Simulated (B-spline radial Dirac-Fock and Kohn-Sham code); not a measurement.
## Auger decay of the M2 hole in Sg

System: atomic seaborgium in the configuration [Rn] 5f14 6d4 7s2 (predicted ground configuration).

Level of theory: independent-particle radiative and Coulomb Auger rates from relativistic LDA hole-state orbitals, with Dirac-Fock energies; a radial finite-basis atomic code. Kinetic energies are configuration averages from the vacuum level; the two-hole energies are estimated from single-hole states.

```csv
transition,kinetic energy (eV),width (meV),share (%)
M2-M4N1,106.7,822,4.8
M2-M4N2,331.8,875,5.1
M2-M3N4,495.0,222,1.3
M2-M3N5,588.0,335,2.0
M2-M5N2,672.9,984,5.8
M2-M4N3,870.5,327,1.9
M2-M3N6,1045.2,439,2.6
M2-M3N7,1072.7,323,1.9
M2-M4N4,1219.8,276,1.6
M2-M4N5,1310.0,649,3.8
M2-M4N6,1771.6,2600,15.3
M2-M4N7,1795.2,4160,24.4
M2-M4O1,1980.3,223,1.3
M2-M4O6,2561.7,298,1.7
M2-M4O7,2565.2,492,2.9
M2-N2N5,4735.5,265,1.6
```

Coster-Kronig rates are the weakest part of this model and often come out 1.5 to 2.5 times too large. The listed channels hold 78 % of the non-radiative rate. Summed by principal shells, of 17.1 eV in all: MMN 74.3 %, MMO 12.4 %, MNN 8.5 %, MNO 3.1 %, MMP 1.0 %, MNP 0.3 %.

Values without a named source are computed, but for edge energies of neutral atoms, which are taken from tables.
